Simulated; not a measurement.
A geometry optimisation was started from the structure below. YH2, start shape: bent 90.

```xyz
3

Y      0.0000     0.0000    -1.0169
H      1.5254     0.0000     0.5085
H     -1.5254     0.0000     0.5085
```
Charge 0, spin multiplicity 2.

**Question.** Describe the outcome of relaxing it with CCSD(T)/def2-TZVP with def2 ECPs, unrestricted, no frozen orbitals.

**Answer.** After 5 energy evaluations the energy has fallen by 10.0 kcal/mol and the intended bonds are there, in a shape that is bent, 119°. The end point (C2v): minimum.

Final distances Y1–H2 1.977 Å, Y1–H3 1.977 Å; angles at Y1 119°.

At the end point <S²> of the reference = 0.75. Frozen orbitals beyond the core potentials: 0. Spin–orbit coupling is left out, which matters for heavy atoms. The multiplicity was held at 2; other spin states were not compared, and one may lie lower. Bonds are judged by distance (1.2 times the sum of covalent radii, 1.32 for bridging hydrogen, 1.5 where pieces are held stiffly; atoms across a flat four-ring of two O, N, S or halogen bridges, and doubly bridged s-block atoms, are not joined).
